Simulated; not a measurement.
The numbers below are computed, except where a source is named.
Initial-state core-level shifts of neutral californium when its valence configuration changes from [Rn] 5f10 7s2. Code: a radial shooting solver on a logarithmic mesh with Libxc functionals. Model: Dirac Kohn-Sham, BLYP, spin-unpolarised, spherical densities, point nucleus; open shells are shared between the two j in proportion to 2j + 1. Shifts are changes of the shell-averaged eigenvalues in eV (positive: less bound).

valence,3d,4s,5d,6s
5f10 6d1 7s1,+0.053,+0.051,+0.081,+0.137
5f10 7s1 7p1,-1.699,-1.702,-1.716,-1.761
5f9 7s2 7p1,-8.032,-8.011,-7.691,-6.401
5f9 7s1 7p2,-9.557,-9.538,-9.222,-7.941
5f9 6d1 7s2,-5.484,-5.467,-5.111,-3.758
5f10 7s1.5 7p0.5,-0.888,-0.889,-0.897,-0.920
5f10 6d1 7p1,-1.267,-1.272,-1.249,-1.223
5f10 7p2,-3.183,-3.189,-3.216,-3.303

Timing: 9 timed runs behind this needed 0.21 to 0.25 s of wall time each (median 0.23 s), on one thread (processor not recorded).
